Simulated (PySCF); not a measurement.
Isomers C₅H₅NO₂Si:

A. `C#C/C=C(/C#N)O[SiH2]O`
B. `C#C[C@@H](C#N)C(=O)O[SiH3]`
C. `C#Cc1ncc(O[SiH3])o1`
D. `O=C(/C=C/C#N)[SiH2]C=O`

Spectrum 1. 1H NMR (400 MHz, computed): δ 12.48 (t, 1H), 7.78 (d, 1H), 5.98 (d, 1H), 4.60 (d, 2H). 13C{1H} NMR (computed): δ 244.2 (CH), 227.3 (C), 150.7 (CH), 122.6 (C), 113.4 (CH).

Spectrum 2. 1H NMR (400 MHz, computed): δ 5.64 (s, 2H), 5.62 (d, 1H), 3.08 (d, 1H), 1.27 (br s, 1H). 13C{1H} NMR (computed): δ 143.8 (C), 121.3 (C), 106.4 (CH), 99.4 (CH), 82.1 (C).

Spectrum 3. 1H NMR (400 MHz, computed): δ 6.57 (s, 1H), 5.12 (s, 3H), 2.74 (s, 1H). 13C{1H} NMR (computed): δ 162.8 (C), 140.1 (C), 111.4 (CH), 87.1 (CH), 77.6 (C).

Spectrum 4. 1H NMR (400 MHz, computed): δ 4.95 (s, 3H), 4.15 (d, 1H), 1.97 (d, 1H). 13C{1H} NMR (computed): δ 169.3 (C), 117.6 (C), 82.6 (CH), 77.1 (C), 31.7 (CH).

Level of theory: geometry: GFN2-xTB, PBE0/pcSseg-1 with gauge-including orbitals, in PySCF 2.14.0 with density-fitted response routines (one conformer, relativity neglected, in vacuum, one averaged value for each set of equivalent atoms).

References, each an isolated molecule treated in the same way: 1H, 13C vs TMS. Where no couplings were computed, multiplicities follow the n + 1 count of equivalent neighbours, and m marks all less simple cases (inequivalent or close neighbours, rings, F or P nearby). Shifts are as computed. Against solution values, carbons near 30 ppm lie about +3 ppm off and those near 130 ppm about +5 ppm. Of 1211 compounds with measured shifts, 218 miss one by over three times the rms of a fit or turn the order of signals round; such compounds aren't used in these exercises. OH and NH positions are gas-phase values without hydrogen bonding to other molecules.

**Question.** Which spectrum belongs to which compound?

**Answer.** 1–D, 2–A, 3–C, 4–B.

- Spectrum 1 (D): 5 13C signals; δC 150.7 is an α carbon of a C=C–C=O unit; δC 122.6 is a nitrile carbon.
- Spectrum 2 (A): 5 13C signals; δC 143.8 is an alkene carbon bearing oxygen; δC 121.3 is a nitrile carbon.
- Spectrum 3 (C): 5 13C signals; δC 162.8 is an aromatic carbon bearing oxygen; δC 111.4 is an aromatic CH next to a ring nitrogen.
- Spectrum 4 (B): 5 13C signals; δC 117.6 is a nitrile carbon; δC 82.6 is a terminal alkyne carbon.

Cost: 4 timed runs behind this (PBE0/pcSseg-1 NMR shielding; inputs of 14 atoms) needed 20 to 32 s of wall time each, on one thread of Arm Neoverse V2 or Intel Xeon 6975P-C. The hosts were shared with other jobs.
